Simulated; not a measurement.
Two members of one family (Series TeX2), computed with an electronic-structure code in the gas phase; def2 core potentials for Te, no spin–orbit coupling. Binding counts from free atoms in the multiplicity of their measured ground term, without zero-point energy. The structures are stationary points that may keep the symmetry of their start.

First: TeH2 (singlet, charge 0, PBE0-D4/def2-TZVP geometry).

```tsv
atom	x (Å)	y (Å)	z (Å)
Te1	0.492	-0.207	-0.566
H2	0.647	0.563	0.891
H3	-1.139	-0.356	-0.324
```

| level | HOMO (eV) | LUMO (eV) | gap (eV) | binding per atom (eV) |
| --- | --- | --- | --- | --- |
| LDA (SPW92)/def2-TZVP | -5.65 | -1.63 | 4.01 | 2.38 |
| PBE-D4/def2-SVP | -5.35 | -1.37 | 3.97 | 2.04 |
| r2SCAN-D4/def2-TZVP | -5.76 | -1.30 | 4.46 | 2.04 |
| PBE0-D4/def2-SVP | -6.45 | -0.55 | 5.90 | 1.99 |
| ωB97X-V/def2-TZVP | -8.80 | 1.36 | 10.16 | 2.07 |

Second: TeF2 (singlet, charge 0, PBE0-D4/def2-TZVP geometry).

```tsv
atom	x (Å)	y (Å)	z (Å)
Te1	-0.234	-0.570	-0.590
F2	-0.200	1.319	-0.578
F3	0.435	-0.750	1.168
```

Task: Estimate the same table for the second.

Result: 
```
                level  HOMO (eV)  LUMO (eV)  gap (eV)  binding per atom (eV)
LDA (SPW92)/def2-TZVP      -5.61      -3.83      1.78                   3.31
      PBE-D4/def2-SVP      -5.15      -3.27      1.89                   2.57
  r2SCAN-D4/def2-TZVP      -5.71      -3.43      2.29                   2.51
     PBE0-D4/def2-SVP      -6.51      -2.50      4.01                   2.26
    ωB97X-V/def2-TZVP      -8.98      -0.55      8.43                   2.54
```

Run times: 18 timed runs behind this (inputs of 3 atoms) took 0.87 to 16 s of wall time each (median 3.3 s), on 4 threads of Intel Xeon at 2.5 GHz. Of these: PBE-D4/def2-SVP single point (2 runs), 0.87 to 1.7 s each; PBE0-D4/def2-TZVP single point (2 runs), 2.5 to 4 s each; r2SCAN-D4/def2-TZVP single point (6 runs), 2.3 to 6 s each; PBE0-D4/def2-TZVP relaxation (2 runs), 7.5 to 16 s each. Each time covers all that its run computed. The hosts were shared, and the program was a development build.
